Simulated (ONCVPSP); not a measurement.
PBEsol ONCV dataset for Re (Z = 75), fully relativistic all-electron reference.

The input file (ONCVPSP 4.0.1):

```
# ATOM AND REFERENCE CONFIGURATION
# atsym  z   nc   nv     iexc    psfile
  Re 75.00    9    5  -116133      upf
#
#   n    l    f
    1    0    2.00
    2    0    2.00
    2    1    6.00
    3    0    2.00
    3    1    6.00
    3    2   10.00
    4    0    2.00
    4    1    6.00
    4    2   10.00
    4    3   13.00
    5    0    2.00
    5    1    6.00
    5    2    6.00
    6    0    2.00
#
# PSEUDOPOTENTIAL AND OPTIMIZATION
# lmax
    3
#
#   l,   rc,      ep,       ncon, nbas, qcut
    0    1.75    0.00    5    9    6.60
    1    1.65    0.00    4    8    9.00
    2    1.45    0.00    4    9    7.00
    3    0.90    0.00    4    9   20.00
#
# LOCAL POTENTIAL
# lloc, lpopt,  rc(5),   dvloc0
    4    5    0.60   -1.00
#
# VANDERBILT-KLEINMAN-BYLANDER PROJECTORs
# l, nproj, debl
    0    2    2.30
    1    3    0.60
    2    2    1.30
    3    1    3.80
#
# MODEL CORE CHARGE
# icmod, fcfact, rcfact
    2    0.65    0.85
#
# LOG DERIVATIVE ANALYSIS
# epsh1, epsh2, depsh
   -5.00    5.00    0.04
#
# OUTPUT GRID
# rlmax, drl
    6.00    0.01
#
# TEST CONFIGURATIONS
# ncnf
    4
# nvcnf
#   n    l    f
    5
    4    3   14.00
    5    0    2.00
    5    1    6.00
    5    2    5.00
    6    0    2.00
#
    5
    4    3   14.00
    5    0    2.00
    5    1    6.00
    5    2    5.00
    6    0    1.00
#
    5
    4    3   14.00
    5    0    2.00
    5    1    6.00
    5    2    5.00
    6    0    0.00
#
    5
    4    3   14.00
    5    0    1.00
    5    1    6.00
    5    2    5.00
    6    0    2.00
#
```

Command:

```bash
oncvpspr.x < Re.dat > Re.out
```

Output (shortened: citation, most of the input echo, consistency checks and plot data are left out):

```
ONCVPSP  (Optimized Norm-Conservinng Vanderbilt PSeudopotential)
relativistic version 4.0.1

#   n    l    f        energy (Ha)
    1    0    2.00    -2.6293061D+03
    2    0    2.00    -4.5589439D+02
    2    1    6.00    -3.8334449D+02    -4.3622294D+02
    3    0    2.00    -1.0589799D+02
    3    1    6.00    -8.5644320D+01    -9.7124880D+01
    3    2   10.00    -6.8424594D+01    -7.0916278D+01
    4    0    2.00    -2.2400159D+01
    4    1    6.00    -1.6042776D+01    -1.8740663D+01
    4    2   10.00    -9.5337092D+00    -1.0034565D+01
    4    3   13.00    -1.8585610D+00    -1.9545098D+00
    5    0    2.00    -3.2732640D+00
    5    1    6.00    -1.7163359D+00    -2.1432632D+00
    5    2    6.00    -2.2140559D-01    -2.5869087D-01
    6    0    2.00    -2.2301838D-01

Reference configufation results
  iterations    27
  all-electron total energy (Ha)   -1.67114078D+04

Begin loop to  construct optimized pseudo wave functions
and semi-local pseudopoentials for all angular momenta

Calculating optimized projector #   1

 for l=   0

    Fraction of norm inside rc  0.970121
    Optimizing pswf for qcut=   6.60 a_B^-1,  ecut=  21.80 Ha
    Residual kinetic energy error=  1.63D-04 Ha

    Energy error per electron        Cutoff
         Ha          eV             Ha
         0.01000     0.27211       14.40
         0.00100     0.02721       18.66
         0.00010     0.00272       28.95
         0.00001     0.00027       73.31

Calculating optimized projector #   2

 for l=   0

    Fraction of norm inside rc  0.085009
    Optimizing pswf for qcut=   6.60 a_B^-1,  ecut=  21.80 Ha
    Residual kinetic energy error=  1.07D-04 Ha

    Energy error per electron        Cutoff
         Ha          eV             Ha
         0.01000     0.27211       11.68
         0.00100     0.02721       17.63
         0.00010     0.00272       22.50
         0.00001     0.00027       58.80

WARNING wellstate: negative energy specified for n= 6 l=  1
WARNING scattering state with energy  0.25000000
WARNING will be used for the first projector

   Wellstate for l =  1  n =  6 kap= -2
     eigenvalue =   0.2500
     asymptotic potential =   0.7500
     half-point radius =  3.5898

   Wellstate for l =  1  n =  7 kap= -2
     eigenvalue =   0.8500
     asymptotic potential =   1.3500
     half-point radius =  5.0538

Calculating optimized projector #   1

 for l=   1

    Fraction of norm inside rc  0.859089
    Optimizing pswf for qcut=   9.01 a_B^-1,  ecut=  40.61 Ha
    Residual kinetic energy error=  1.86D-07 Ha

    Energy error per electron        Cutoff
         Ha          eV             Ha
         0.01000     0.27211       18.01
         0.00100     0.02721       25.63
         0.00010     0.00272       30.91
         0.00001     0.00027       34.86

Calculating optimized projector #   2

 for l=   1

    Fraction of norm inside rc  0.077003
    Optimizing pswf for qcut=   9.01 a_B^-1,  ecut=  40.61 Ha
    Residual kinetic energy error=  2.52D-07 Ha

    Energy error per electron        Cutoff
         Ha          eV             Ha
         0.01000     0.27211        9.04
         0.00100     0.02721       23.60
         0.00010     0.00272       30.04
         0.00001     0.00027       34.75

Calculating optimized projector #   3

 for l=   1

    Fraction of norm inside rc  0.048810
    Optimizing pswf for qcut=   9.01 a_B^-1,  ecut=  40.61 Ha
    Residual kinetic energy error=  2.72D-07 Ha

    Energy error per electron        Cutoff
         Ha          eV             Ha
         0.01000     0.27211        8.43
         0.00100     0.02721       23.09
         0.00010     0.00272       29.90
         0.00001     0.00027       34.83

   Wellstate for l =  1  n =  6 kap=  1
     eigenvalue =  -1.5433

   Wellstate for l =  1  n =  7 kap=  1
     eigenvalue =   0.7814

Calculating optimized projector #   1

 for l=   1

    Fraction of norm inside rc  0.911505
    Optimizing pswf for qcut=   9.01 a_B^-1,  ecut=  40.61 Ha
    Residual kinetic energy error=  1.62D-07 Ha

    Energy error per electron        Cutoff
         Ha          eV             Ha
         0.01000     0.27211       11.09
         0.00100     0.02721       24.09
         0.00010     0.00272       30.07
         0.00001     0.00027       34.35

Calculating optimized projector #   2

 for l=   1

    Fraction of norm inside rc  0.078672
    Optimizing pswf for qcut=   9.01 a_B^-1,  ecut=  40.61 Ha
    Residual kinetic energy error=  3.79D-07 Ha

    Energy error per electron        Cutoff
         Ha          eV             Ha
         0.01000     0.27211        9.45
         0.00100     0.02721       22.17
         0.00010     0.00272       29.80
         0.00001     0.00027       34.88

Calculating optimized projector #   3

 for l=   1

    Fraction of norm inside rc  0.053701
    Optimizing pswf for qcut=   9.01 a_B^-1,  ecut=  40.61 Ha
    Residual kinetic energy error=  4.04D-07 Ha

    Energy error per electron        Cutoff
         Ha          eV             Ha
         0.01000     0.27211        9.20
         0.00100     0.02721       21.65
         0.00010     0.00272       29.73
         0.00001     0.00027       35.06

   Wellstate for l =  2  n =  6 kap= -3
     eigenvalue =   1.0786
     asymptotic potential =   1.5786
     half-point radius =  3.3423

Calculating optimized projector #   1

 for l=   2

    Fraction of norm inside rc  0.355770
    Optimizing pswf for qcut=   7.00 a_B^-1,  ecut=  24.48 Ha
    Residual kinetic energy error=  2.73D-05 Ha

    Energy error per electron        Cutoff
         Ha          eV             Ha
         0.01000     0.27211       12.01
         0.00100     0.02721       15.50
         0.00010     0.00272       18.91
         0.00001     0.00027       64.15

Calculating optimized projector #   2

 for l=   2

    Fraction of norm inside rc  0.150906
    Optimizing pswf for qcut=   7.00 a_B^-1,  ecut=  24.48 Ha
    Residual kinetic energy error=  2.40D-05 Ha

    Energy error per electron        Cutoff
         Ha          eV             Ha
         0.01000     0.27211       12.21
         0.00100     0.02721       15.84
         0.00010     0.00272       19.29
         0.00001     0.00027       85.02

   Wellstate for l =  2  n =  6 kap=  2
     eigenvalue =   1.0413

Calculating optimized projector #   1

 for l=   2

    Fraction of norm inside rc  0.390806
    Optimizing pswf for qcut=   7.00 a_B^-1,  ecut=  24.48 Ha
    Residual kinetic energy error=  2.04D-05 Ha

    Energy error per electron        Cutoff
         Ha          eV             Ha
         0.01000     0.27211       12.76
         0.00100     0.02721       16.45
         0.00010     0.00272       19.76
         0.00001     0.00027       59.65

Calculating optimized projector #   2

 for l=   2

    Fraction of norm inside rc  0.150262
    Optimizing pswf for qcut=   7.00 a_B^-1,  ecut=  24.48 Ha
    Residual kinetic energy error=  1.45D-05 Ha

    Energy error per electron        Cutoff
         Ha          eV             Ha
         0.01000     0.27211       12.78
         0.00100     0.02721       16.64
         0.00010     0.00272       19.91
         0.00001     0.00027       41.59

Calculating optimized projector #   1

 for l=   3

    Fraction of norm inside rc  0.887641
    Optimizing pswf for qcut=  19.98 a_B^-1,  ecut= 199.64 Ha
    Residual kinetic energy error=  6.63D-06 Ha

    Energy error per electron        Cutoff
         Ha          eV             Ha
         0.01000     0.27211      151.33
         0.00100     0.02721      169.79
         0.00010     0.00272      183.95
         0.00001     0.00027      196.84

Calculating optimized projector #   1

 for l=   3

    Fraction of norm inside rc  0.893652
    Optimizing pswf for qcut=  19.98 a_B^-1,  ecut= 199.64 Ha
    Residual kinetic energy error=  6.95D-06 Ha

    Energy error per electron        Cutoff
         Ha          eV             Ha
         0.01000     0.27211      151.72
         0.00100     0.02721      170.11
         0.00010     0.00272      184.18
         0.00001     0.00027      197.15

Construct Vanderbilt / Kleinmman-Bylander projectors

B matrix Hermiticity error, ll=  0  kap= -1
   1   2    4.5480D-04

  Orthonormal projector coefficients  3.7318E+01  2.2145E+00

B matrix Hermiticity error, ll=  1  kap= -2
   1   2    2.8993D-04
   1   3   -3.0545D-04
   2   3    3.1004D-05

  Orthonormal projector coefficients  3.1836E+01  3.9802E+00  5.5787E-01

B matrix Hermiticity error, ll=  1  kap=  1
   1   2    3.7097D-04
   1   3   -3.7872D-04
   2   3    3.3650D-05

  Orthonormal projector coefficients  3.4192E+01  4.6033E+00  6.3829E-01

B matrix Hermiticity error, ll=  2  kap= -3
   1   2    1.5947D-04

  Orthonormal projector coefficients  1.5065E+01  1.0026E+00

B matrix Hermiticity error, ll=  2  kap=  2
   1   2    1.7001D-04

  Orthonormal projector coefficients  1.5534E+01  9.8491E-01

 Orthonormal scalar projector coefficients, l =  1
  3.2508E+01  4.2354E+00  6.1121E-01  3.7813E-02  1.1921E-03  1.9467E-04

 Orthonormal spin-orbit projector coefficients, l =  1
 -3.7069E+00  1.6530E+00  1.5561E-01 -1.4618E-01  9.6838E-03 -4.3767E-03

 Orthonormal scalar projector coefficients, l =  2
  1.5246E+01  9.9381E-01  7.9227E-03  3.0853E-05

 Orthonormal spin-orbit projector coefficients, l =  2
 -3.7490E-01  1.4625E-01  4.8578E-02 -6.1800E-04

 Orthonormal scalar projector coefficients, l =  3
 -1.2793E+01 -8.9613E-05

 Orthonormal spin-orbit projector coefficients, l =  3
  7.3642E-02 -5.1891E-03

Model core correction analysis
  based on d2Exc/dn_idn_j

d2excae - all-electron derivatives

   -2.386979D-02   -9.281672D-03   -6.583318D-03   -2.460579D-03
   -7.296913D-04
   -9.281626D-03   -2.168897D-02   -1.874277D-02   -9.005296D-03
   -1.378289D-03
   -6.583297D-03   -1.874279D-02   -1.816475D-02   -1.113908D-02
   -2.050579D-03
   -2.460577D-03   -9.005331D-03   -1.113909D-02   -1.288879D-02
   -8.646792D-03
   -7.296918D-04   -1.378290D-03   -2.050539D-03   -8.645964D-03
   -1.925015D-02

d2excps - pseudofunction derivatives with no core correction

   -5.211197D-02   -1.992032D-02   -1.158793D-02   -3.403761D-03
   -1.639583D-03
   -1.992044D-02   -2.659858D-02   -2.431085D-02   -1.215077D-02
   -1.652181D-03
   -1.158794D-02   -2.431083D-02   -2.488923D-02   -1.550289D-02
   -2.587823D-03
   -3.403768D-03   -1.215084D-02   -1.550293D-02   -1.760325D-02
   -1.097966D-02
   -1.639605D-03   -1.652167D-03   -2.587715D-03   -1.097798D-02
   -2.357920D-02

rms 2nd derivative error    7.264411E-03

amplitude prefactor, scale prefactor
    7.6676    1.2622

d2excps - pseudofunction derivatives with core correction

   -3.151538D-02   -1.421220D-02   -9.204821D-03   -2.983073D-03
   -1.089014D-03
   -1.421213D-02   -2.402445D-02   -2.288498D-02   -1.188264D-02
   -1.416896D-03
   -9.204754D-03   -2.288494D-02   -2.408869D-02   -1.537168D-02
   -2.454103D-03
   -2.983064D-03   -1.188270D-02   -1.537172D-02   -1.760198D-02
   -1.095000D-02
   -1.089016D-03   -1.416880D-03   -2.453993D-03   -1.094832D-02
   -2.355875D-02

rms 2nd derivative error    3.467490E-03

Pseudoatom total energy -400.920542

Diagnostic tests using Vanderbilt-Kleinman-Bylander pseudopotentials
  relativistic with J = L +/- 1/2 projectors

   l  kap   rcore       rmatch      e in        delta e    norm test   slope test

   0  -1   1.7510418   1.8042073  -3.2732640   0.0000037   1.0002369   1.0002193
   0  -1   1.7510418   1.8042073  -0.2230184   0.0000036   1.0000396   1.0000312

   1  -2   1.6592610   1.7096397  -1.7163359  -0.0000034   1.0001705   1.0001862
   1   1   1.6592610   1.7096397  -2.1432632   0.0000115   1.0001971   1.0001989
   1  -2   1.6592610   1.7096397   0.2500000   0.0000217   1.0003859   1.0003859
   1   1   1.6592610   1.7096397   0.1813794   0.0000447   1.0003803   1.0003803
   1  -2   1.6592610   1.7096397   0.8500000   0.0000364   1.0003954   1.0003954
   1   1   1.6592610   1.7096397   0.8047931   0.0000600   1.0003667   1.0003667

   2  -3   1.4546520   1.4988184  -0.2214056  -0.0000065   1.0000734   1.0001627
   2   2   1.4546520   1.4988184  -0.2586909   0.0000271   1.0000938   1.0000212
   2  -3   1.4546520   1.4988184   1.0785944   0.0000046   1.0003486   1.0003486
   2   2   1.4546520   1.4988184   1.0576842   0.0000075   1.0003487   1.0003487

   3  -4   0.9014065   0.9287751  -1.8585610  -0.0000623   0.9999627   1.0000787
   3   3   0.9014065   0.9287751  -1.9545098   0.0000447   1.0000312   0.9999553

Diagnostic tests using Vanderbilt-Kleinman-Bylander pseudopotentials
  relativistic with scalar and spin-orbit non-local projectors

   l  kap   rcore       rmatch      e in        delta e    norm test   slope test

   0  -1   1.7510418   1.8042073  -3.2732640   0.0000037   1.0002369   1.0002193
   0  -1   1.7510418   1.8042073  -0.2230184   0.0000036   1.0000396   1.0000312

   1  -2   1.6592610   1.7096397  -1.7163359  -0.0000927   1.0001482   1.0001202
   1   1   1.6592610   1.7096397  -2.1432632  -0.0000613   1.0001665   1.0001425
   1  -2   1.6592610   1.7096397   0.2500000   0.0000120   1.0003936   1.0003936
   1   1   1.6592610   1.7096397   0.1813794   0.0000017   1.0004097   1.0004097
   1  -2   1.6592610   1.7096397   0.8500000   0.0000076   1.0004179   1.0004179
   1   1   1.6592610   1.7096397   0.8047931  -0.0000210   1.0003967   1.0003967

   2  -3   1.4546520   1.4988184  -0.2214056  -0.0000260   1.0000488   0.9998992
   2   2   1.4546520   1.4988184  -0.2586909   0.0000093   1.0000726   0.9998617
   2  -3   1.4546520   1.4988184   1.0785944   0.0000037   1.0003448   1.0003448
   2   2   1.4546520   1.4988184   1.0576842   0.0000069   1.0003509   1.0003509

   3  -4   0.9014065   0.9287751  -1.8585610  -0.0000623   0.9999627   1.0000787
   3   3   0.9014065   0.9287751  -1.9545098   0.0000447   1.0000312   0.9999553

Ghost test for J = L + 1/2

 Testing for bound ghosts
   n   l    E NL Schr. Eq   E Basis Diag.   E Cutoff

       0                      -29.243899    114.64  WARNING - GHOST(-)
   1   0       -3.273260       -3.273246    114.64
   2   0       -0.223015       -0.190219    114.64

       1                       -6.913825    144.13  WARNING - GHOST(-)
   2   1       -1.716339       -1.716327    144.13

   3   2       -0.221412       -0.205812    208.99

   4   3       -1.858623       -1.858135    479.43

 Testing for highly-localized positive-energy ghosts
       l    <radius>/rc     E Basis Diag.   E Cutoff

       0        0.930001        7.553115    114.64  WARNING - GHOST(+)

       2        0.344388        3.984159    208.99  WARNING - GHOST(+)

Ghost test for J = L - 1/2

 Testing for bound ghosts
   n   l    E NL Schr. Eq   E Basis Diag.   E Cutoff

       0                      -29.243899    114.64  WARNING - GHOST(-)
   1   0       -3.273260       -3.273246    114.64
   2   0       -0.223015       -0.190219    114.64

       1                       -2.689380    144.13  WARNING - GHOST(-)
   2   1       -2.143252       -2.143245    144.13

   3   2       -0.258664       -0.246302    208.99

   4   3       -1.954465       -1.954046    479.43

 Testing for highly-localized positive-energy ghosts
       l    <radius>/rc     E Basis Diag.   E Cutoff

       0        0.930001        7.553115    114.64  WARNING - GHOST(+)

       2        0.815692        4.910909    208.99  WARNING - GHOST(+)

Test configuration 0

   n   l kap    f        eae           eps        diff
   1   0  -1  2.0000-2629.30610078
   2   0  -1  2.0000 -455.89438766
   2   1  -2  4.0000 -383.34449137
   2   1   1  2.0000 -436.22293850
   3   0  -1  2.0000 -105.89798621
   3   1  -2  4.0000  -85.64432031
   3   1   1  2.0000  -97.12488007
   3   2  -3  6.0000  -68.42459428
   3   2   2  4.0000  -70.91627827
   4   0  -1  2.0000  -22.40015898
   4   1  -2  4.0000  -16.04277584
   4   1   1  2.0000  -18.74066275
   4   2  -3  6.0000   -9.53370918
   4   2   2  4.0000  -10.03456477
   4   3  -4  7.4286   -1.85856100   -1.85862332   -6.23E-05
   4   3   3  5.5714   -1.95450981   -1.95446506    4.47E-05
   5   0  -1  2.0000   -3.27326399   -3.27326032    3.67E-06
   5   1  -2  4.0000   -1.71633591   -1.71633929   -3.38E-06
   5   1   1  2.0000   -2.14326317   -2.14325163    1.15E-05
   5   2  -3  3.6000   -0.22140559   -0.22141210   -6.51E-06
   5   2   2  2.4000   -0.25869087   -0.25866380    2.71E-05
   6   0  -1  2.0000   -0.22301838   -0.22301473    3.64E-06

    Total energies and differences
      AE_ref= -1.67114078E+04  AE_tst= -1.67114078E+04  dif=  0.00E+00
      PS_ref= -4.00920542E+02  PS_tst= -4.00920542E+02  dif=  6.03E-12
      PSP excitation error= -6.03E-12

Test configuration 1

psatom_r: WARNING lschvkbb convergence error n,l,kap,iter=   2   1   1

2
ea(ii),et,emin,emax -2.012504E+00 -2.213755E+00 -2.213755E+00 -2.213755E+00

psatom_r: WARNING lschvkbb convergence error n,l,kap,iter=   4   3  -4

3
ea(ii),et,emin,emax -1.452337E+00 -1.307103E+00 -1.307103E+00 -1.307103E+00

psatom_r: WARNING lschvkbb convergence error n,l,kap,iter=   1   0  -1

3
ea(ii),et,emin,emax -3.090601E+00 -2.781541E+00 -2.781541E+00 -2.781541E+00

psatom_r: WARNING lschvkbb convergence error n,l,kap,iter=   2   1   1

3
ea(ii),et,emin,emax -2.012504E+00 -2.213755E+00 -2.213755E+00 -2.213755E+00

psatom_r: WARNING lschvkbb convergence error n,l,kap,iter=   3   2  -3

3
ea(ii),et,emin,emax -1.886277E-01 -1.697649E-01 -1.697649E-01 -1.697649E-01

psatom_r: WARNING lschvkbb convergence error n,l,kap,iter=   2   0  -1

3
ea(ii),et,emin,emax -2.160658E-01 -1.944592E-01 -1.944592E-01 -1.944592E-01
run_config_r: WARNING for fully non-local PS atom,
 WARNING no output for configuration 2

Test configuration 2

psatom_r: WARNING lschvkbb convergence error n,l,kap,iter=   2   1   1

3
ea(ii),et,emin,emax -2.278526E+00 -2.506378E+00 -2.506378E+00 -2.506378E+00

psatom_r: WARNING lschvkbb convergence error n,l,kap,iter=   4   3  -4

4
ea(ii),et,emin,emax -1.703959E+00 -1.533563E+00 -1.533563E+00 -1.533563E+00

psatom_r: WARNING lschvkbb convergence error n,l,kap,iter=   2   1   1

4
ea(ii),et,emin,emax -2.278526E+00 -2.506378E+00 -2.506378E+00 -2.506378E+00

psatom_r: WARNING lschvkbb convergence error n,l,kap,iter=   4   3  -4

5
ea(ii),et,emin,emax -1.703959E+00 -1.533563E+00 -1.533563E+00 -1.533563E+00

psatom_r: WARNING lschvkbb convergence error n,l,kap,iter=   2   1   1

5
ea(ii),et,emin,emax -2.278526E+00 -2.506378E+00 -2.506378E+00 -2.506378E+00

psatom_r: WARNING lschvkbb convergence error n,l,kap,iter=   4   3  -4

6
ea(ii),et,emin,emax -1.703959E+00 -1.533563E+00 -1.533563E+00 -1.533563E+00

psatom_r: WARNING lschvkbb convergence error n,l,kap,iter=   1   0  -1

6
ea(ii),et,emin,emax -3.192520E+00 -3.511772E+00 -3.511772E+00 -3.511772E+00

psatom_r: WARNING lschvkbb convergence error n,l,kap,iter=   2   1  -2

6
ea(ii),et,emin,emax -1.779005E+00 -1.956905E+00 -1.956905E+00 -1.956905E+00

psatom_r: WARNING lschvkbb convergence error n,l,kap,iter=   3   2  -3

6
ea(ii),et,emin,emax -4.174437E-01 -4.591881E-01 -4.591881E-01 -4.591881E-01

psatom_r: WARNING lschvkbb convergence error n,l,kap,iter=   2   0  -1

6
ea(ii),et,emin,emax -4.406300E-01 -4.846930E-01 -4.846930E-01 -4.846930E-01
run_config_r: WARNING for fully non-local PS atom,
 WARNING no output for configuration 3

Test configuration 3

psatom_r: WARNING lschvkbb convergence error n,l,kap,iter=   2   1   1

4
ea(ii),et,emin,emax -2.594550E+00 -2.854005E+00 -2.854005E+00 -2.854005E+00

psatom_r: WARNING lschvkbb convergence error n,l,kap,iter=   2   1   1

5
ea(ii),et,emin,emax -2.594550E+00 -2.854005E+00 -2.854005E+00 -2.854005E+00

psatom_r: WARNING lschvkbb convergence error n,l,kap,iter=   4   3  -4

6
ea(ii),et,emin,emax -2.045506E+00 -1.840955E+00 -1.840955E+00 -1.840955E+00

psatom_r: WARNING lschvkbb convergence error n,l,kap,iter=   2   1   1

6
ea(ii),et,emin,emax -2.594550E+00 -2.854005E+00 -2.854005E+00 -2.854005E+00

psatom_r: WARNING lschvkbb convergence error n,l,kap,iter=   3   2  -3

6
ea(ii),et,emin,emax -7.634434E-01 -8.397877E-01 -8.397877E-01 -8.397877E-01
run_config_r: WARNING for fully non-local PS atom,
 WARNING no output for configuration 4

Test configuration 4

   n   l kap    f        eae           eps        diff
   1   0  -1  2.0000-2629.52933804
   2   0  -1  2.0000 -456.05734151
   2   1  -2  4.0000 -383.51159274
   2   1   1  2.0000 -436.39753269
   3   0  -1  2.0000 -105.99281919
   3   1  -2  4.0000  -85.73947654
   3   1   1  2.0000  -97.22338779
   3   2  -3  6.0000  -68.52519831
   3   2   2  4.0000  -71.01852230
   4   0  -1  2.0000  -22.54620115
   4   1  -2  4.0000  -16.20790050
   4   1   1  2.0000  -18.89005100
   4   2  -3  6.0000   -9.71149851
   4   2   2  4.0000  -10.20722885
   4   3  -4  8.0000   -2.05709668   -2.05795272   -8.56E-04
   4   3   3  6.0000   -2.15001393   -2.15100450   -9.91E-04
   5   0  -1  1.0000   -3.62548490   -3.60784020    1.76E-02
   5   1  -2  4.0000   -2.08365223   -2.08523042   -1.58E-03
   5   1   1  2.0000   -2.50427447   -2.50006202    4.21E-03
   5   2  -3  3.0000   -0.57777933   -0.58153907   -3.76E-03
   5   2   2  2.0000   -0.61792931   -0.62151445   -3.59E-03
   6   0  -1  2.0000   -0.51543406   -0.51300700    2.43E-03

    Total energies and differences
      AE_ref= -1.67114078E+04  AE_tst= -1.67095449E+04  dif=  1.86E+00
      PS_ref= -4.00920542E+02  PS_tst= -3.99067541E+02  dif=  1.85E+00
      PSP excitation error=  9.92E-03
```

Note: ghosts flagged at negative energy: s at -795.8 eV, p3/2 at -188.1 eV, p1/2 at -73.2 eV; GHOST(+) flagged for d5/2 at 108.4 eV, d3/2 at 133.6 eV, s at 205.5 eV. A true bound ghost makes a file unfit for plane-wave use.

The run took about 12 s on one core of a shared server CPU.
